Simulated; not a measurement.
Values are calculated unless marked as measured or tabulated.
Species: the promethium ion Pm4+. Configuration: [Xe] 4f2 5d1 (not the ground configuration).

Level of theory: Dirac Kohn-Sham, Wu-Cohen GGA, spin-unpolarised, spherical densities, point nucleus; open shells fill j = l - 1/2 first (a radial shooting solver on a logarithmic mesh with Libxc functionals).

Energy parts (hartree):
part                       energy
total                 -10022.6458
kinetic                10839.9938
electron-nucleus      -24401.9634
Hartree                 3765.8106
exchange-correlation    -226.4869

Orbitals (lengths in bohr, moments of r in powers of bohr):
orbital  occ.  eigenvalue (hartree)      <r>      <r^2>
1s1/2       2             -1655.032  0.02318  0.0007318
2s1/2       2             -270.8659  0.09847    0.01150
2p1/2       2             -256.6318  0.08246   0.008393
2p3/2       4             -236.0477  0.08898   0.009640
3s1/2       2             -60.94945   0.2603    0.07752
3p1/2       2             -54.84585   0.2499    0.07261
3p3/2       4             -50.71010   0.2625    0.07989
3d3/2       4             -40.08849   0.2340    0.06456
3d5/2       6             -39.19325   0.2380    0.06661
4s1/2       2             -13.92543   0.5890     0.3915
4p1/2       2             -11.59343   0.6029     0.4133
4p3/2       4             -10.66897   0.6304     0.4515
4d3/2       4              -6.81944   0.6691     0.5180
4d5/2       6              -6.65172   0.6785     0.5325
4f5/2       2              -2.16587   0.8278     0.8450
4f7/2       0              -2.14261   0.8340     0.8578
5s1/2       2              -3.27087    1.346      2.027
5p1/2       2              -2.57377    1.469      2.424
5p3/2       4              -2.41456    1.536      2.648
5d3/2       1              -1.42767    1.939      4.266
5d5/2       0              -1.40746    1.964      4.374
5f5/2       0              -0.63536    3.429      13.35
5f7/2       0              -0.63394    3.440      13.43
6s1/2       0              -1.16148    2.911      9.412
6p1/2       0              -0.96097    3.257      11.78
6p3/2       0              -0.92581    3.369      12.60

The highest occupied level is 5d3/2 at -38.849 eV. The configuration is held as typed, so some empty levels lie below it. Summed over all electrons, <r^2> = 35.49 bohr^2, which gives a Langevin (diamagnetic) susceptibility term of -28.1 x 10^-6 cm^3/mol. The density falls to 0.001 e/bohr^3 at r = 3.34 bohr.

Run on one thread of a shared host, so times are rough (Arm Neoverse N1): 0.25 s of CPU time, 0.25 s wall, 14 iterations on 2516 mesh points.
